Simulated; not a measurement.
Stepwise reaction of `O=C=NB(F)F` with hydrogen chloride, as a gas-phase model of exchange steps in deposition or etching. ΔE in kJ/mol; ΔG adds harmonic PBE0-D4 terms to CCSD(T)/CBS, at 1 bar.

Computed with an electronic-structure code on PBE0-D4/def2-TZVP structures; ΔE is electronic, products minus reactants. CBS: MP2 limit from def2 TZ/QZ plus the TZ coupled-cluster correction, frozen cores. This one scheme is used for every species. DFT in def2-TZVPP. B3LYP here is the variant with VWN-RPA as its local correlation; programs differ in this. Each species was taken in one conformer, which may not be the lowest.

```tsv
step	reaction	PBE-D4	B3LYP-D4	ωB97M-V	CCSD(T)/CBS	ΔG(500 K)
1	`O=C=NB(F)F` + HCl → `O=C=NB(F)Cl` + H–F	53.1	62.7	62.1	57.3	61.6
2	`O=C=NB(F)Cl` + HCl → `O=C=NB(Cl)Cl` + H–F	52.5	61.9	62.6	55.4	58.6
```

By hand: ΔE of the 2 steps together at CCSD(T)/CBS.

(57.3) + (55.4) = 112.7 kJ/mol, or 56.3 kJ/mol a step.

In ΔE the steps differ by no more than 1.9 kJ/mol. All are uphill at CCSD(T)/CBS. ΔG lies between 58.6 and 61.6 kJ/mol a step. PBE-D4 differs from CCSD(T)/CBS by -4.2 to -2.9 kJ/mol a step. Isolated molecules leave out the surface, adducts and barriers. Largest T1 diagnostic: 0.016.

Wall-clock times of runs on species here (2 to 6 atoms): PBE-D4/def2-TZVPP single point (5 runs), 0.2 to 4.3 s each; PBE0-D4/def2-TZVP vibrational analysis (5 runs), 1.2 s to 3.2 min each. They ran on 2 to 4 threads of Arm Neoverse V2 (where recorded). Some hosts were shared with other jobs. The program was a development build.
